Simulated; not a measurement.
Fr XL, 48 electrons, occupied as [Kr] 4d10 4f1 5f1 (not the ground configuration). Method: scalar-relativistic Kohn-Sham, r2SCAN, spin-polarised, spherical densities, finite nucleus; open shells are filled with parallel spins first (spin-orbit coupling, left out, can overturn this in heavy ions); meta-GGA in the generalised Kohn-Sham scheme; Fermi nuclear charge, rms radius 5.6951 fm; computed with a radial shooting solver on a logarithmic mesh with Libxc functionals.

Unscreened Slater integrals over Kohn-Sham orbitals (cm^-1). They are taken over the spin-up orbitals. Empty in this configuration: 5s.

integral,value
"F0(5f,5f)",299600
"F2(5f,5f)",153900
"F4(5f,5f)",105840
"F6(5f,5f)",80620
"F0(5f,4f)",372970
"F2(5f,4f)",126170
"F4(5f,4f)",66040
"F6(5f,4f)",43330
"G0(5f,4f)",34677
"G2(5f,4f)",49089
"G4(5f,4f)",40369
"G6(5f,4f)",32379
"F0(5f,4d)",365590
"F2(5f,4d)",123670
"F4(5f,4d)",62737
"G1(5f,4d)",25904
"G3(5f,4d)",29049
"G5(5f,4d)",25605
"F0(5f,4p)",365900
"F2(5f,4p)",123260
"G2(5f,4p)",24599
"G4(5f,4p)",24000
"F0(5f,5s)",313120
"G3(5f,5s)",124510
"F0(4f,4f)",606480
"F2(4f,4f)",324810
"F4(4f,4f)",212930
"F6(4f,4f)",156110
"F0(4f,4d)",577950
"F2(4f,4d)",288750
"F4(4f,4d)",187750
"G1(4f,4d)",295240
"G3(4f,4d)",204390
"G5(4f,4d)",150420
"F0(4f,4p)",579680
"F2(4f,4p)",293420
"G2(4f,4p)",232610
"G4(4f,4p)",171040
"F0(4f,5s)",397200
"G3(4f,5s)",41337
"F0(4d,4d)",562790
"F2(4d,4d)",287210
"F4(4d,4d)",195480
"F0(4d,4p)",563680
"F2(4d,4p)",289260
"G1(4d,4p)",360660
"G3(4d,4p)",230750
"F0(4d,5s)",392120
"G2(4d,5s)",45306
"F0(4p,4p)",566070
"F2(4p,4p)",295180
"F0(4p,5s)",392660
"G1(4p,5s)",39784
"F0(5s,5s)",330520

Derived for the open shells (J is the average intra-shell exchange parameter used in DFT+U). 4f: F4/F2 = 0.656, F6/F2 = 0.481, J = (286 F2 + 195 F4 + 250 F6)/6435 = 26950 cm^-1. 5f: F4/F2 = 0.688, F6/F2 = 0.524, J = (286 F2 + 195 F4 + 250 F6)/6435 = 13180 cm^-1.

Time and hardware: the run behind this took 0.25 s (wall time) on one thread of Arm Neoverse N1. The host was shared with other jobs.
